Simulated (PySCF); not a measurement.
Species: cis-Zr(THF)2F4, C₈H₁₆F₄O₂Zr (singlet state).
Bonds: Zr1–O2, Zr1–F15, Zr1–O16, Zr1–F29, Zr1–F30, Zr1–F31, O2–C3, O2–C6, C3–C4, C4–C5, C5–C6, O16–C17, O16–C20, C17–C18, C18–C19, C19–C20. Hydrogens: H7, H8 on C3; H9, H10 on C4; H11, H12 on C5; H13, H14 on C6; H21, H22 on C17; H23, H24 on C18; H25, H26 on C19; H27, H28 on C20.

Method: PySCF, PBE0-D3(BJ)/def2-SVP geometry optimisation, gas phase, def2 core potentials past Kr; density fitting, grid level 1; the optimiser is geomeTRIC in internal coordinates, started from a GFN2-xTB structure with every atom displaced at random (about 0.03 Å).

Step 2: E = -24767.1281 eV
```
atom  x, y, z in Å  |  force x, y, z in eV/Å
Zr1    -0.8400   -0.0738   -0.8787   -0.746  -0.038  -0.502
O2     -1.1160   -0.1166    1.4095   -0.678  -0.293   0.012
C3     -1.6274   -1.3882    1.8972    0.660   0.307   0.235
C4     -2.1090   -1.0492    3.2834   -0.350   0.266  -0.034
C5     -2.7880    0.3052    3.0557    0.235  -0.054  -0.085
C6     -1.9317    0.9557    1.9689    0.378  -0.234   0.231
H7     -0.7772   -2.0702    1.8925    0.086  -0.263  -0.134
H8     -2.4091   -1.7653    1.2177   -0.064   0.101   0.096
H9     -2.8002   -1.7978    3.6784   -0.118  -0.178   0.102
H10    -1.2651   -0.9592    3.9855    0.040  -0.005  -0.091
H11    -3.8199    0.1599    2.7054   -0.003   0.005  -0.036
H12    -2.8180    0.9244    3.9591   -0.067   0.039   0.108
H13    -2.5164    1.4061    1.1668   -0.158   0.125  -0.165
H14    -1.2251    1.7008    2.3582   -0.029   0.030  -0.001
F15    -0.7872    0.1149   -2.7993    0.171  -0.083  -0.088
O16     1.4348    0.1271   -1.0627   -0.114   0.225  -0.552
C17     1.9205    1.4092   -1.5584   -0.103  -0.305   0.231
C18     3.2851    1.0698   -2.0981    0.025  -0.236   0.130
C19     3.0113   -0.2613   -2.7967    0.048   0.005  -0.121
C20     1.9570   -0.9243   -1.9111    0.670  -0.076   0.063
H21     1.8794    2.1138   -0.7186    0.031  -0.023  -0.058
H22     1.2430    1.7463   -2.3604    0.013   0.078   0.060
H23     3.6652    1.8361   -2.7753    0.105   0.199  -0.170
H24     4.0139    0.9418   -1.2797   -0.078   0.033  -0.003
H25     2.6174   -0.0851   -3.8122    0.004  -0.018   0.108
H26     3.9144   -0.8857   -2.8882   -0.092   0.044  -0.040
H27     1.1549   -1.4101   -2.4817   -0.060   0.120   0.017
H28     2.4072   -1.6685   -1.2460   -0.053  -0.124   0.130
F29    -2.7611   -0.2156   -0.8164   -0.163  -0.039   0.102
F30    -0.6702    1.8115   -0.4731    0.207   0.355   0.278
F31    -0.4039   -1.9624   -0.6282    0.204   0.037   0.178
```

Step 3: E = -24767.2499 eV
```
atom  x, y, z in Å  |  force x, y, z in eV/Å
Zr1    -0.8837   -0.0760   -0.9113   -0.443   0.261  -0.166
O2     -1.1725   -0.1404    1.4116   -0.357  -0.233  -0.053
C3     -1.6545   -1.4002    1.9370    0.029   0.179  -0.100
C4     -2.1546   -1.0435    3.3187    0.393  -0.022   0.026
C5     -2.7909    0.3222    3.0938   -0.163  -0.058  -0.141
C6     -1.9439    0.9469    1.9907    0.313  -0.026  -0.050
H7     -0.8121   -2.1011    1.9090   -0.041  -0.045   0.002
H8     -2.4624   -1.7749    1.2826    0.054   0.020   0.046
H9     -2.8419   -1.7978    3.7252   -0.015   0.029   0.026
H10    -1.2830   -0.9606    3.9909   -0.122  -0.018   0.073
H11    -3.8269    0.1962    2.7430   -0.001   0.031   0.032
H12    -2.8112    0.9432    3.9988   -0.025   0.010   0.027
H13    -2.5394    1.4137    1.1943   -0.021   0.017   0.066
H14    -1.2122    1.6810    2.3570   -0.046   0.005   0.007
F15    -0.8124    0.0961   -2.8335    0.121  -0.070   0.054
O16     1.4355    0.1111   -1.1253   -0.065   0.167  -0.411
C17     1.9304    1.3948   -1.5822   -0.072  -0.121   0.179
C18     3.3084    1.0763   -2.1145   -0.018   0.133   0.068
C19     3.0592   -0.2465   -2.8269    0.181  -0.172   0.011
C20     2.0240   -0.9340   -1.9443   -0.091  -0.019   0.058
H21     1.8864    2.0839   -0.7298    0.041  -0.024  -0.022
H22     1.2608    1.7690   -2.3748    0.030   0.015   0.007
H23     3.6899    1.8684   -2.7757    0.004  -0.044   0.006
H24     4.0185    0.9539   -1.2798   -0.017  -0.010  -0.033
H25     2.6586   -0.0733   -3.8385   -0.018   0.007   0.069
H26     3.9683   -0.8620   -2.9237   -0.067   0.082  -0.054
H27     1.2235   -1.4149   -2.5237    0.068  -0.041  -0.004
H28     2.4537   -1.6768   -1.2591    0.022   0.010   0.030
F29    -2.8082   -0.2329   -0.8344    0.082  -0.001   0.052
F30    -0.6726    1.8161   -0.4456    0.136  -0.262   0.062
F31    -0.3965   -1.9486   -0.6359    0.107   0.200   0.132
```

Step 4: E = -24767.2986 eV
```
atom  x, y, z in Å  |  force x, y, z in eV/Å
Zr1    -0.9324   -0.0703   -0.9483   -0.101   0.020  -0.095
O2     -1.2043   -0.1579    1.3902   -0.146  -0.014  -0.084
C3     -1.6613   -1.4052    1.9442   -0.234   0.008  -0.129
C4     -2.1466   -1.0403    3.3318    0.495  -0.051  -0.008
C5     -2.7760    0.3259    3.1032   -0.204   0.013  -0.040
C6     -1.9316    0.9404    1.9929    0.155  -0.008  -0.060
H7     -0.8274   -2.1160    1.8970   -0.016   0.015   0.038
H8     -2.4885   -1.7820    1.3152    0.065  -0.036   0.037
H9     -2.8313   -1.7901    3.7517   -0.021   0.036  -0.005
H10    -1.2710   -0.9571    3.9990   -0.107  -0.008   0.061
H11    -3.8160    0.2112    2.7591    0.015  -0.006   0.026
H12    -2.7911    0.9469    4.0096   -0.004   0.021  -0.015
H13    -2.5393    1.4253    1.2166   -0.003   0.029   0.035
H14    -1.1845    1.6640    2.3487    0.001  -0.024   0.026
F15    -0.8564    0.0846   -2.8685    0.099  -0.068   0.001
O16     1.4071    0.1072   -1.1694   -0.036   0.026  -0.316
C17     1.9154    1.3897   -1.5898    0.043  -0.016   0.092
C18     3.3063    1.0805   -2.0982   -0.042   0.116   0.047
C19     3.0830   -0.2425   -2.8199    0.150  -0.112   0.089
C20     2.0438   -0.9391   -1.9525   -0.343   0.033   0.070
H21     1.8654    2.0672   -0.7290    0.019  -0.027  -0.003
H22     1.2663    1.7907   -2.3863    0.021  -0.009  -0.009
H23     3.6979    1.8792   -2.7453    0.007  -0.048  -0.002
H24     3.9973    0.9576   -1.2489    0.018  -0.018  -0.016
H25     2.6868   -0.0722   -3.8317   -0.022   0.035   0.004
H26     3.9992   -0.8451   -2.9132   -0.028   0.043  -0.036
H27     1.2604   -1.4325   -2.5446    0.097  -0.098  -0.013
H28     2.4595   -1.6703   -1.2449    0.051   0.050   0.010
F29    -2.8515   -0.2339   -0.8639   -0.021   0.041   0.068
F30    -0.6281    1.7952   -0.4782    0.001  -0.047   0.145
F31    -0.4125   -1.9218   -0.6330    0.090   0.105   0.080
```

Question: Estimate the geometry and energy of step 5. (The exact step hangs on the optimiser's Hessian estimate; all steps are aligned on step 4, rigid shifts and turns removed.)

Answer: E = -24767.3157 eV, largest force 0.422 eV/Å
```
atom  x, y, z in Å  |  force x, y, z in eV/Å
Zr1    -1.0102   -0.0555   -1.0072    0.094  -0.183   0.204
O2     -1.2470   -0.1648    1.3415    0.056   0.059  -0.142
C3     -1.6436   -1.4008    1.9414   -0.365  -0.153  -0.054
C4     -2.0943   -1.0236    3.3378    0.285   0.005  -0.002
C5     -2.7551    0.3282    3.0968   -0.048   0.042   0.094
C6     -1.9247    0.9393    1.9725   -0.188   0.036   0.060
H7     -0.8072   -2.1060    1.8738    0.065   0.053   0.049
H8     -2.4878   -1.8081    1.3574    0.020  -0.080   0.018
H9     -2.7614   -1.7734    3.7836   -0.042  -0.003  -0.020
H10    -1.2203   -0.9167    4.0017   -0.010   0.011  -0.007
H11    -3.7983    0.2005    2.7684    0.025  -0.063  -0.015
H12    -2.7727    0.9586    3.9976    0.017   0.026  -0.038
H13    -2.5542    1.4439    1.2266    0.061   0.024   0.011
H14    -1.1639    1.6542    2.3158    0.044  -0.057   0.032
F15    -0.9278    0.0686   -2.9260    0.088   0.030  -0.088
O16     1.3550    0.1002   -1.2381   -0.041   0.036  -0.233
C17     1.9053    1.3769   -1.5892    0.106   0.117   0.061
C18     3.3117    1.0662   -2.0543   -0.024   0.025   0.026
C19     3.1087   -0.2455   -2.8028   -0.005   0.012   0.120
C20     2.0443   -0.9465   -1.9726   -0.417  -0.014   0.064
H21     1.8490    2.0260   -0.7084   -0.028   0.006   0.060
H22     1.3003    1.8314   -2.3912   -0.014  -0.023  -0.049
H23     3.7362    1.8685   -2.6730    0.010   0.000  -0.021
H24     3.9711    0.9198   -1.1846    0.030  -0.004   0.016
H25     2.7293   -0.0577   -3.8165   -0.011   0.054  -0.062
H26     4.0273   -0.8397   -2.8918    0.025  -0.042  -0.005
H27     1.2936   -1.4609   -2.5882    0.091  -0.103  -0.014
H28     2.4394   -1.6623   -1.2373    0.054   0.061   0.016
F29    -2.9256   -0.2254   -0.9062   -0.034   0.000   0.034
F30    -0.7322    1.7573   -0.3850    0.181   0.226  -0.166
F31    -0.4066   -1.8636   -0.6492   -0.027  -0.096   0.048
```

The energy changes by -0.0170 eV. The first-order estimate −F·Δx gives -0.0860 eV and the mean of the old and new forces, exact on a quadratic surface, -0.0229 eV. The step makes an angle of 74° with the force vector and moves no atom by more than 0.145 Å.

The cost below is that of the whole optimisation. Hardware: 2 threads of an AMD EPYC 9R45, no GPU, shared host with 96 logical CPUs at a one-minute load of 20. Cost: 10 min wall, 24 min CPU, 2.9 GiB resident at most.
